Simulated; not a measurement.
Consider the redistribution: `[OH][In]([SH])[Br]` + `C[CH](C)[InH2]` → `C[CH](C)[In]([OH])[SH]` + `[Br][InH2]`.

Calculated with an electronic-structure code (gas phase, PBE0-D4/def2-TZVP geometries, no zero-point term in ΔE). CBS: MP2 limit from def2 TZ/QZ plus the TZ coupled-cluster correction, frozen cores. DFT in def2-TZVPP. Elements past krypton have def2 core potentials. For Br, In outer-core shells are correlated without core-valence functions, which leaves a few kJ/mol of doubt a bond. Scalar relativity is left out up to krypton. One conformer a species, not always the lowest.

`[OH][In]([SH])[Br]`:

Cartesian coordinates in Å:
```
O 0.617 -1.324 -0.799
In 0.177 0.397 0.054
S -1.868 0.648 1.192
Br 1.829 2.205 -0.131
H 1.475 -1.307 -1.232
H -2.229 -0.619 0.915
```

`C[CH](C)[InH2]`:

Z-matrix (Å, degrees):
```
C
C 1 1.523
H 1 1.098 2 110.9
H 1 1.095 2 111.7 3 119.0
H 1 1.094 2 112.6 3 -119.9
C 2 1.524 1 111.0 3 -56.0
In 2 2.181 1 110.7 3 -178.8
H 2 1.094 1 109.0 3 63.8
H 6 1.094 2 112.7 1 176.0
H 6 1.095 2 111.7 1 -62.8
H 6 1.098 2 110.8 1 56.1
H 7 1.732 2 123.3 1 -123.0
H 7 1.737 2 117.5 1 57.5
```

`C[CH](C)[In]([OH])[SH]`:

```xyz
15

C    -0.721    1.461    0.683
C     0.377    0.411    0.609
C     1.627    0.933   -0.086
In   -0.340   -1.410   -0.325
O    -2.256   -1.730   -0.784
S     0.887   -3.332   -1.017
H    -1.601    1.107    1.227
H    -0.359    2.359    1.197
H    -1.051    1.775   -0.312
H     0.643    0.101    1.625
H     2.432    0.196   -0.107
H     2.007    1.822    0.432
H     1.424    1.230   -1.119
H    -2.836   -1.001   -0.552
H    -0.233   -3.924   -1.470
```

`[Br][InH2]`:

```xyz
4

Br    0.400   -0.698    2.043
In   -0.053    0.092   -0.268
H     1.331    0.732   -1.035
H    -1.678   -0.125   -0.740
```

(1) Is it downhill or uphill in electronic energy at CCSD(T)/CBS, and by how much? (An estimate is asked.)

(2) What do these levels give: PBE-D4, r2SCAN-D4, HF/def2-TZVPP, MP2/def2-TZVPP, SCS-MP2/def2-TZVPP, CCSD/def2-TZVPP? (Best estimate.)

Largest T1 diagnostic among the species: 0.014.

Results:

(1) Computed: Downhill: ΔE = -31.0 kJ/mol.

(2) The calculation gave: PBE-D4 -31.3, r2SCAN-D4 -32.7, HF/def2-TZVPP -26.8, MP2/def2-TZVPP -30.1, SCS-MP2/def2-TZVPP -29.4, CCSD/def2-TZVPP -29.0 kJ/mol.

Wall times of runs on species here (4 to 15 atoms): PBE-D4/def2-TZVPP single point (4 runs), 1.1 to 12 s each on 2 to 4 threads, plus one NVIDIA H100 GPU for one of the runs; r2SCAN-D4/def2-TZVPP single point (4 runs), 2.2 to 11 s each on 2 to 4 threads, plus one NVIDIA H100 GPU for one of the runs; CCSD(T)/def2-TZVPP single point (4 runs), 3 to 34 s each on 2 to 4 threads, plus one NVIDIA H100 GPU for 3 of the runs; PBE0-D4/def2-TZVP vibrational analysis (2 runs), 12 s to 10 min each on 2 to 4 threads. They ran on AMD EPYC 7R13 or Intel Xeon Platinum 8259CL (where recorded). Some hosts and some GPUs were shared with other jobs. The program was a development build.
